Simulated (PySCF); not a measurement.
[Ta(OH)(CH3)4], neutral singlet in the gas phase. 

Cartesian coordinates (Å):
```xyz
19

Ta    -0.0169     0.4643    -0.2787
O      0.8712     0.4448     1.4107
H      1.4083     0.9914     2.0042
C      0.1128     2.3041    -1.4759
H     -0.4269     2.2375    -2.4396
H      1.1734     2.5367    -1.7007
H     -0.3101     3.1596    -0.9117
C     -1.0137    -1.4564    -0.6457
H     -1.7609    -1.6575     0.1466
H     -0.2709    -2.2778    -0.6316
H     -1.5323    -1.4768    -1.6229
C     -2.1086     1.1368    -0.0893
H     -2.6379     0.5062     0.6532
H     -2.6871     1.1122    -1.0317
H     -2.1244     2.1792     0.2903
C      1.2864    -0.2775    -1.8954
H      1.6495    -1.2961    -1.6516
H      2.1761     0.3812    -1.9733
H      0.8072    -0.3150    -2.8916
```
Charge 0, multiplicity 1.

All levels are single points at this geometry (TPSS-D3(BJ)/def2-SVP); Pople sets use spherical d functions. Orbital energies aren't observables, and empty levels follow the basis.

```json
[
 {"level": "B3LYP-D3(BJ)/def2-TZVP in PySCF", "HOMO (eV)": "-6.77", "LUMO (eV)": "-1.90", "gap (eV)": "4.87", "dipole (D)": "2.27", "vertical IE, Delta-SCF (eV)": "–"},
 {"level": "TPSSh-D3(BJ)/def2-TZVP in PySCF", "HOMO (eV)": "-6.30", "LUMO (eV)": "-2.13", "gap (eV)": "4.17", "dipole (D)": "2.32", "vertical IE, Delta-SCF (eV)": "–"},
 {"level": "B3LYP/6-311+G** (LANL2DZ on Ta) in PySCF", "HOMO (eV)": "-6.92", "LUMO (eV)": "-2.17", "gap (eV)": "4.74", "dipole (D)": "2.09", "vertical IE, Delta-SCF (eV)": "–"},
 {"level": "BP86/6-31G* (LANL2DZ on Ta) in PySCF", "HOMO (eV)": "-5.63", "LUMO (eV)": "-2.65", "gap (eV)": "2.98", "dipole (D)": "2.11", "vertical IE, Delta-SCF (eV)": "–"},
 {"level": "SVWN5/6-31G* (LANL2DZ on Ta) in PySCF", "HOMO (eV)": "-5.59", "LUMO (eV)": "-2.69", "gap (eV)": "2.90", "dipole (D)": "2.05", "vertical IE, Delta-SCF (eV)": "–"},
 {"level": "HF/6-31G* (LANL2DZ on Ta) in PySCF", "HOMO (eV)": "-9.96", "LUMO (eV)": "2.02", "gap (eV)": "11.99", "dipole (D)": "2.49", "vertical IE, Delta-SCF (eV)": "–"}
]
```
